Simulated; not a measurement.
Results of a calculation; reference values are marked as such.
The actinium ion Ac10+, 79 electrons, occupied as [Xe] 4f14 5d10 6s1 (the NIST ground configuration). Level of theory: Dirac Kohn-Sham, PBE, spin-unpolarised, spherical densities, finite nucleus; Fermi nuclear charge, rms radius 5.6697 fm (a radial shooting solver on a logarithmic mesh with Libxc functionals). Some entries of the table are withheld. Estimate them.

orbital  occ.  eigenvalue (Ry)  r(max) (bohr)
1s1/2       2        -7856.440       0.008617
2s1/2       2              (1)        0.05105
2p1/2       2        -1404.865        0.03672
2p3/2       4        -1166.016        0.04527
3s1/2       2        -370.5575         0.1439
3p1/2       2        -346.6478         0.1334
3p3/2       4        -292.1073         0.1504
3d3/2       4        -253.3537         0.1160
3d5/2       6        -242.0986         0.1206
4s1/2       2        -99.32052         0.3209
4p1/2       2        -88.61060         0.3172
4p3/2       4        -74.62944         0.3506
4d3/2       4              (2)         0.3392
4d5/2       6              (3)         0.3490
4f5/2       6        -32.04932         0.2998
4f7/2       8        -31.39480         0.3041
5s1/2       2        -28.71711         0.6742
5p1/2       2        -24.65983            (4)
5p3/2       4        -21.47557            (5)
5d3/2       4        -15.46879         0.8368
5d5/2       6        -14.98779         0.8600
6s1/2       1        -11.44095          1.385
6p1/2       0        -10.06148          1.481
6p3/2       0         -9.26036          1.615
5f5/2       0         -8.62979          1.087
5f7/2       0         -8.56040          1.100
7s1/2       0         -6.25699          2.527

Answer. 
(1) 2s1/2 eigenvalue (Ry): -1456.944
(2) 4d3/2 eigenvalue (Ry): -57.32156
(3) 4d5/2 eigenvalue (Ry): -54.72709
(4) 5p1/2 r(max) (bohr): 0.6963
(5) 5p3/2 r(max) (bohr): 0.7673

The calculation behind this took 0.23 s of wall time on one thread (processor not recorded).
